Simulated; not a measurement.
```yaml
crystal:
  periodic: [false, false, false]
  atoms:
    - {symbol: Ta, position_ang: [0.034647, 0.062878, -0.721956]}
    - {symbol: C, position_ang: [0.023010, 0.033953, 1.188419]}
    - {symbol: H, position_ang: [-0.805531, 0.448792, 1.786001]}
    - {symbol: H, position_ang: [0.804656, -0.467769, 1.782538]}
    - {symbol: Cl, position_ang: [2.237204, -0.099297, -1.338031]}
    - {symbol: Cl, position_ang: [-1.218706, 1.884655, -1.328824]}
    - {symbol: Cl, position_ang: [-1.075280, -1.863221, -1.368136]}
basis:
  gaussian: {orbitals: def2-TZVP}
hamiltonian: {xc: {name: r2SCAN}, pseudopotentials: {relativity: none}}
correlation: {method: rpa}
```

```sh
$ dft run in.yaml --threads 4 --pin off --events-out ev --progress --plain --max-ram 3916MiB
```

Shortened log:

```
Functional definition: r2SCAN
1312 factors; integrals over basis functions are off by at most 8.8e-4 eV
mean field evaluation 1: about -40180.1265 eV, gradient 7.5e1 eV
mean field evaluation 2: about -40180.1252 eV, gradient 7.5e1 eV
mean field evaluation 4: about -40187.3059 eV, gradient 4.7e1 eV
mean field evaluation 8: about -40193.5205 eV, gradient 8.2e-1 eV
mean field evaluation 16: about -40193.5239 eV, gradient 2.8e-3 eV
mean field -40193.52387933 eV, -1477.0847584164 hartree, gradient 6.5e-6 eV, S^2 0.000000; 0 other end points of the search recorded, 0 dependent functions left out
16 core orbitals not correlated: weight in the atoms' cores, before any rotation towards them, 1.000 or more for the frozen orbitals, at most 0.000 for the correlated occupied ones
reference -40112.07200204 eV, -1474.0914571362 hartree; 20, 20 occupied and 158, 158 virtual orbitals, 1312 factors
Total energy: -40155.72023506 eV, -1475.6955001136 hartree
```

It took 11 s on 4 threads of Arm Neoverse V1 on a shared host.

In the def2 sets Ta takes a core potential; there is no spin–orbit coupling. Correlated methods freeze 16 core orbitals; core or outer-core shells of Ta are correlated, in sets that lack core-valence functions.
